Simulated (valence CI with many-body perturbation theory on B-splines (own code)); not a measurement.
Hs93+: electric-dipole lines

Computed by configuration interaction combined with many-body perturbation theory (CI+MBPT): five valence electrons over a frozen Dirac-Fock core [Ne], a basis of 11 s, 11 p, 10 d, 8 f, 5 g, 2 h functions for each j, with the one-electron correlation potential Σ1 (screened to all orders), the two-electron term Σ2, the three-electron term Σ3, Breit, model QED; selected single and double excitations, second order for the rest, scaled by the run's own slope (own B-spline code, finite nucleus).

The last digits are not significant, and no measured levels were compared; by estimate large intervals hold to a few tenths of a per cent, small ones and those within an open d or f shell to about a per cent. Among the levels kept, up to 3800 cm⁻¹ of a level comes from second order outside the variational space, and about a tenth of that is noise between levels of different J, which matters for small intervals.

Lines 201 to 250 of 573 in falling wavelength, among levels below 6283.0 eV, chosen from the strongest by gf and those to the six lowest levels. Wavelengths and rates use the calculated energies. Electric multipoles are in the length gauge, E1 and E2 with the static RPA response of the core. Weak lines are less certain than strong ones. Lines between different terms over intervals too small for the method are left out, as are lines whose strength nearly cancels. The highest levels of a list are the least certain.

Levels are named by their leading jj configuration (3d3/2^4 stands for four electrons in 3d with j = 3/2), which in mixed levels can hold well under half, so a name can repeat and another be missing. Letters in brackets count levels of one name in rising energy.

| λ vac (nm) | Upper | Lower | A (s⁻¹) | S (a.u.) with core polarisation | S without |
| --- | --- | --- | --- | --- | --- |
| 0.4566 | (3s 3p1/2 3p3/2^2 3d3/2) J=3/2 [e] | (3s^2 3p1/2 3p3/2 3d3/2) J=1/2 [c] | 1.41e+13 | 2.64e-03 | 2.67e-03 |
| 0.4564 | (3p1/2^2 3p3/2^2 3d3/2) J=7/2 | (3s 3p1/2^2 3p3/2 3d3/2) J=5/2 [b] | 6.74e+12 | 2.53e-03 | 2.55e-03 |
| 0.4562 | (3s 3p1/2 3p3/2^2 3d3/2) J=5/2 [a] | (3s^2 3p1/2 3p3/2 3d3/2) J=5/2 [a] | 5.59e+12 | 1.57e-03 | 1.59e-03 |
| 0.4557 | (3s 3p1/2 3p3/2^2 3d5/2) J=7/2 [b] | (3s^2 3p1/2 3p3/2 3d5/2) J=7/2 [b] | 3.09e+12 | 1.15e-03 | 1.17e-03 |
| 0.4555 | (3s 3p1/2 3p3/2^3) J=3/2 [a] | (3s^2 3p1/2 3p3/2^2) J=5/2 | 7.81e+11 | 1.46e-04 | 1.48e-04 |
| 0.4551 | (3s 3p1/2 3p3/2^2 3d5/2) J=1/2 [a] | (3s^2 3p1/2 3p3/2 3d5/2) J=3/2 [a] | 2.00e+13 | 1.86e-03 | 1.88e-03 |
| 0.4550 | (3s 3p1/2 3p3/2^2 3d5/2) J=11/2 | (3s^2 3p1/2 3p3/2 3d5/2) J=9/2 | 1.58e+13 | 8.82e-03 | 8.90e-03 |
| 0.4550 | (3s 3p1/2^2 3p3/2 3d3/2) J=5/2 [a] | (3s^2 3p1/2^2 3d3/2) J=3/2 | 3.71e+11 | 1.03e-04 | 1.05e-04 |
| 0.4546 | (3s 3p1/2 3p3/2^2 3d5/2) J=9/2 [b] | (3s^2 3p1/2 3p3/2 3d5/2) J=9/2 | 1.16e+13 | 5.39e-03 | 5.45e-03 |
| 0.4545 | (3s 3p1/2^2 3p3/2 3d3/2) J=3/2 [a] | (3s^2 3p1/2^2 3d3/2) J=3/2 | 2.30e+12 | 4.27e-04 | 4.31e-04 |
| 0.4545 | (3s 3p1/2 3p3/2^2 3d5/2) J=7/2 [b] | (3s^2 3p1/2 3p3/2 3d5/2) J=5/2 [b] | 8.40e+12 | 3.11e-03 | 3.14e-03 |
| 0.4544 | (3s 3p1/2 3p3/2^2 3d3/2) J=5/2 [a] | (3s^2 3p1/2 3p3/2 3d3/2) J=3/2 [a] | 1.13e+13 | 3.14e-03 | 3.17e-03 |
| 0.4543 | (3s 3p1/2^2 3p3/2 3d5/2) J=5/2 | (3s^2 3p1/2^2 3d5/2) J=5/2 | 8.23e+12 | 2.29e-03 | 2.31e-03 |
| 0.4540 | (3s 3p1/2^2 3p3/2^2) J=5/2 | (3s^2 3p1/2^2 3p3/2) J=3/2 | 1.11e+13 | 3.09e-03 | 3.11e-03 |
| 0.4540 | (3s 3p1/2 3p3/2^2 3d5/2) J=9/2 [c] | (3s^2 3p1/2 3p3/2 3d5/2) J=7/2 [b] | 1.68e+13 | 7.76e-03 | 7.84e-03 |
| 0.4538 | (3s 3p1/2 3p3/2^2 3d3/2) J=5/2 [e] | (3s^2 3p1/2 3p3/2 3d3/2) J=3/2 [c] | 1.22e+13 | 3.38e-03 | 3.42e-03 |
| 0.4536 | (3s 3p1/2^2 3p3/2 3d3/2) J=1/2 [a] | (3s^2 3p1/2^2 3d3/2) J=3/2 | 3.86e+11 | 3.56e-05 | 3.60e-05 |
| 0.4531 | (3s 3p1/2 3p3/2^2 3d3/2) J=7/2 [a] | (3s^2 3p1/2 3p3/2 3d3/2) J=5/2 [a] | 2.75e+13 | 1.01e-02 | 1.02e-02 |
| 0.4530 | (3s 3p1/2 3p3/2^2 3d3/2) J=7/2 [c] | (3s^2 3p1/2 3p3/2 3d3/2) J=5/2 [b] | 3.83e+13 | 1.41e-02 | 1.42e-02 |
| 0.4529 | (3s 3p1/2 3p3/2 3d3/2^2) J=3/2 [g] | (3s^2 3p1/2 3d3/2^2) J=3/2 | 1.51e+13 | 2.77e-03 | 2.80e-03 |
| 0.4528 | (3s 3p1/2 3p3/2^3) J=3/2 [a] | (3s^2 3p1/2 3p3/2^2) J=3/2 | 3.22e+13 | 5.90e-03 | 5.96e-03 |
| 0.4527 | (3s 3p1/2 3p3/2^2 3d5/2) J=3/2 [b] | (3s^2 3p1/2 3p3/2 3d5/2) J=5/2 [b] | 8.58e+12 | 1.57e-03 | 1.59e-03 |
| 0.4525 | (3s 3p1/2 3p3/2^2 3d3/2) J=9/2 | (3s^2 3p1/2 3p3/2 3d3/2) J=7/2 | 2.98e+13 | 1.36e-02 | 1.38e-02 |
| 0.4524 | (3s 3p1/2^2 3p3/2 3d5/2) J=7/2 [a] | (3s^2 3p1/2^2 3d5/2) J=5/2 | 1.16e+12 | 4.24e-04 | 4.28e-04 |
| 0.4524 | (3s 3p1/2 3p3/2^2 3d3/2) J=3/2 [f] | (3s^2 3p1/2 3p3/2 3d3/2) J=3/2 [c] | 5.77e+12 | 1.06e-03 | 1.07e-03 |
| 0.4524 | (3s 3p1/2 3p3/2^2 3d5/2) J=5/2 [d] | (3s^2 3p1/2 3p3/2 3d5/2) J=3/2 [b] | 5.00e+12 | 1.37e-03 | 1.39e-03 |
| 0.4522 | (3s 3p1/2 3p3/2^2 3d5/2) J=7/2 [c] | (3s^2 3p1/2 3p3/2 3d5/2) J=5/2 [b] | 1.50e+13 | 5.46e-03 | 5.52e-03 |
| 0.4517 | (3s 3p1/2 3p3/2^2 3d5/2) J=3/2 [c] | (3s^2 3p1/2 3p3/2 3d5/2) J=1/2 | 1.68e+13 | 3.05e-03 | 3.08e-03 |
| 0.4517 | (3s 3p1/2 3p3/2^2 3d5/2) J=5/2 [a] | (3s^2 3p1/2 3p3/2 3d5/2) J=3/2 [a] | 1.42e+13 | 3.87e-03 | 3.91e-03 |
| 0.4515 | (3s 3p1/2 3p3/2^2 3d5/2) J=5/2 [c] | (3s^2 3p1/2 3p3/2 3d5/2) J=5/2 [b] | 1.69e+13 | 4.60e-03 | 4.64e-03 |
| 0.4515 | (3p1/2^2 3p3/2^2 3d3/2) J=1/2 | (3s 3p1/2^2 3p3/2 3d3/2) J=1/2 [b] | 3.08e+13 | 2.80e-03 | 2.83e-03 |
| 0.4514 | (3s 3p1/2 3p3/2^2 3d3/2) J=1/2 [c] | (3s^2 3p1/2 3p3/2 3d3/2) J=3/2 [c] | 1.65e+13 | 1.49e-03 | 1.51e-03 |
| 0.4511 | (3s 3p1/2^2 3p3/2 3d5/2) J=3/2 [a] | (3s^2 3p1/2^2 3d5/2) J=5/2 | 5.75e+12 | 1.04e-03 | 1.05e-03 |
| 0.4511 | (3s 3p1/2 3p3/2 3d3/2^2) J=3/2 [g] | (3s^2 3p1/2 3d3/2^2) J=1/2 | 1.12e+13 | 2.04e-03 | 2.06e-03 |
| 0.4510 | (3s^2 3p3/2 3d3/2^2) J=3/2 [a] | (3s^2 3p1/2 3p3/2 3d3/2) J=3/2 [c] | 1.70e+13 | 3.07e-03 | 3.10e-03 |
| 0.4508 | (3s 3p1/2 3p3/2^2 3d3/2) J=3/2 [b] | (3s^2 3p1/2 3p3/2 3d3/2) J=3/2 [b] | 9.29e+12 | 1.68e-03 | 1.70e-03 |
| 0.4508 | (3s 3p1/2 3p3/2^2 3d5/2) J=3/2 [a] | (3s^2 3p1/2 3p3/2 3d5/2) J=5/2 [a] | 2.51e+13 | 4.54e-03 | 4.59e-03 |
| 0.4506 | (3s 3p1/2 3p3/2^2 3d5/2) J=7/2 [b] | (3s^2 3p1/2 3p3/2 3d5/2) J=5/2 [a] | 1.27e+13 | 4.58e-03 | 4.62e-03 |
| 0.4505 | (3s 3p1/2 3p3/2^2 3d5/2) J=5/2 [b] | (3s^2 3p1/2 3p3/2 3d5/2) J=5/2 [a] | 6.10e+12 | 1.65e-03 | 1.67e-03 |
| 0.4505 | (3s 3p1/2 3p3/2^2 3d3/2) J=3/2 [b] | (3s^2 3p1/2 3p3/2 3d3/2) J=1/2 [b] | 1.13e+13 | 2.03e-03 | 2.05e-03 |
| 0.4504 | (3s 3p1/2 3p3/2^2 3d5/2) J=5/2 [e] | (3s^2 3p1/2 3p3/2 3d5/2) J=3/2 [b] | 2.06e+13 | 5.57e-03 | 5.63e-03 |
| 0.4502 | (3s 3p1/2 3p3/2^2 3d5/2) J=1/2 [c] | (3s^2 3p1/2 3p3/2 3d5/2) J=1/2 | 1.50e+13 | 1.35e-03 | 1.36e-03 |
| 0.4501 | (3s 3p1/2 3p3/2^3) J=1/2 | (3s^2 3p1/2 3p3/2^2) J=1/2 | 3.50e+13 | 3.15e-03 | 3.18e-03 |
| 0.4500 | (3s 3p1/2 3p3/2^2 3d3/2) J=1/2 [c] | (3s^2 3p1/2 3p3/2 3d3/2) J=1/2 [c] | 4.81e+13 | 4.33e-03 | 4.38e-03 |
| 0.4499 | (3s 3p1/2 3p3/2^2 3d5/2) J=5/2 [d] | (3s^2 3p1/2 3p3/2 3d5/2) J=7/2 [b] | 1.24e+13 | 3.35e-03 | 3.38e-03 |
| 0.4498 | (3s 3p1/2 3p3/2^3) J=5/2 | (3s^2 3p1/2 3p3/2^2) J=5/2 | 3.77e+13 | 1.02e-02 | 1.03e-02 |
| 0.4496 | (3s 3p1/2 3p3/2^2 3d5/2) J=1/2 [c] | (3s^2 3p1/2 3p3/2 3d5/2) J=3/2 [b] | 2.17e+13 | 1.95e-03 | 1.97e-03 |
| 0.4496 | (3s 3p1/2 3p3/2 3d3/2^2) J=5/2 [b] | (3s 3p1/2^2 3p3/2 3d3/2) J=5/2 [b] | 1.50e+13 | 4.03e-03 | 4.07e-03 |
| 0.4496 | (3s 3p1/2 3p3/2^2 3d5/2) J=5/2 [b] | (3s^2 3p1/2 3p3/2 3d5/2) J=3/2 [a] | 7.49e+12 | 2.02e-03 | 2.04e-03 |
| 0.4495 | (3s 3p1/2 3p3/2 3d3/2^2) J=3/2 [d] | (3s 3p1/2^2 3p3/2 3d3/2) J=5/2 [b] | 1.02e+13 | 1.84e-03 | 1.86e-03 |

Run time: the run behind this took 2.5 min of wall time on one thread of Arm Neoverse V1. The host was shared with other jobs.
